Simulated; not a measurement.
Input (CCSD(T)/def2-SVPD):

Input:
```yaml
crystal:
  periodic: [false, false, false]
  atoms:
    - {symbol: Ba, position_ang: [-0.00000000, -0.00000000, -0.28999881]}
    - {symbol: F, position_ang: [0.00000000, 0.00000000, 1.80443702]}
basis:
  gaussian:
    orbitals: def2-SVPD
total_charge: 1
magnetization: {spin_polarized: true, initial_magnetization: 2}
correlation: {method: ccsd_t, electrons: outside_noble_gas}
```

End of the output:

```
mean field evaluation 992: about -3376.3459 eV, gradient 4.1e-3 eV
mean field evaluation 1024: about -3375.4139 eV, gradient 1.1e0 eV
mean field evaluation 1056: about -3376.0378 eV, gradient 2.1e0 eV
mean field evaluation 1088: about -3375.7492 eV, gradient 1.4e0 eV
mean field evaluation 1120: about -3377.5649 eV, gradient 3.0e-1 eV
mean field evaluation 1152: about -3376.9561 eV, gradient 2.5e0 eV
mean field evaluation 1184: about -3376.3200 eV, gradient 1.2e-1 eV
mean field -3377.88582466 eV, -124.1350144431 hartree, gradient 2.2e-6 eV, S^2 2.005511; 26 other end points of the search recorded, 0 dependent functions left out
determinant -3377.88582466 eV, -124.1350144431 hartree, with singles and doubles -3382.19651403 eV, -124.2934293555 hartree
determinant -3377.55404461 eV, -124.1228217511 hartree, with singles and doubles -3381.84397047 eV, -124.2804736187 hartree
determinant -3377.22853137 eV, -124.1108593602 hartree, with singles and doubles -3381.51854329 eV, -124.2685143902 hartree
determinant -3376.85127623 eV, -124.0969954896 hartree, with singles and doubles -3381.15648453 eV, -124.2552089764 hartree
determinant -3376.80087267 eV, -124.0951431927 hartree, with singles and doubles -3381.06197544 eV, -124.2517358311 hartree
determinant -3376.79918202 eV, -124.0950810625 hartree, with singles and doubles -3381.06008981 eV, -124.2516665356 hartree
determinant -3376.51003208 eV, -124.0844549981 hartree, with singles and doubles -3380.80998558 eV, -124.2424753748 hartree
determinant -3376.34589834 eV, -124.0784231945 hartree, with singles and doubles -3380.62902511 eV, -124.2358252000 hartree
determinant -3376.04288634 eV, -124.0672877091 hartree, with singles and doubles -3380.33849557 eV, -124.2251484366 hartree
determinant -3375.50047197 eV, -124.0473543485 hartree, with singles and doubles -3379.75986991 eV, -124.2038843359 hartree
determinant -3375.39764486 eV, -124.0435755219 hartree, with singles and doubles -3379.70402481 eV, -124.2018320662 hartree
determinant -3375.18372931 eV, -124.0357142704 hartree, with singles and doubles -3379.45936297 eV, -124.1928409095 hartree
determinant -3375.11290394 eV, -124.0331114861 hartree, with singles and doubles -3379.38765772 eV, -124.1902057901 hartree
determinant -3377.88582466 eV, -124.1350144431 hartree, with singles and doubles -3382.22182352 eV, -124.2943594621 hartree
determinant -3377.55404461 eV, -124.1228217511 hartree, with singles and doubles -3381.86446140 eV, -124.2812266463 hartree
5 core orbitals not correlated, not the lowest: weight in the atoms' cores, before any rotation towards them, 0.557 or more for the frozen orbitals, at most 0.402 for the correlated occupied ones
reference -3377.88582466 eV, -124.1350144431 hartree; 5, 3 occupied and 46, 48 virtual orbitals, 445 factors
second order -4.01636971 eV of doubles, -0.00000000 eV of singles
coupled cluster: 0.13 GiB planned
cycle   1  -4.33599953 eV  change   -6.7e-7 eV  update   2.4e-6
perturbative correction -0.05602701 eV, -0.0020589548 hartree
Total energy: -3382.27785121 eV, -124.2964184416 hartree
```

This state (charge 1, triplet) is run at the relaxed geometry of the species with charge 1 and multiplicity 1, and is a spin state other than that species' own.
